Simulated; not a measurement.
All-electron atom: N IV in [He] 2s2 (the NIST ground configuration).

Method: non-relativistic Kohn-Sham, MS2 meta-GGA, spin-polarised, spherical densities, point nucleus; meta-GGA in the generalised Kohn-Sham scheme; computed with a radial shooting solver on a logarithmic mesh with Libxc functionals.

Energy parts (Ry):
part                      energy
total                 -102.42284
kinetic                102.23628
electron-nucleus      -223.03769
Hartree                 28.90798
exchange-correlation   -10.52941

Orbitals (lengths in bohr, moments of r in powers of bohr; <r^-3> diverges for s and p1/2; r(90%) holds 90 % of the orbital's charge):
orbital  occ.  eigenvalue (Ry)  r(90%)  <r^-3>    <r^4>  <1/r>
1s          2        -33.36016   0.408       -  0.01295  6.659
2s          2         -5.04733    1.70       -    3.522  1.306

The highest occupied level is 2s at -68.672 eV. The density falls to 0.001 e/bohr^3 at r = 2.41 bohr. For comparison, the ionisation energy in NIST's Atomic Spectra Database is 77.474 eV (measured). In exact Kohn-Sham theory the highest level is minus the ionisation energy, but local and semilocal functionals leave it too shallow, through self-interaction and a potential that decays too fast; potentials with the right tail come closer.

Empty levels of this run are not shown, since the potential may be unsettled where no density lies.

Cost: the calculation behind this took 0.07 s on one thread (processor not recorded).
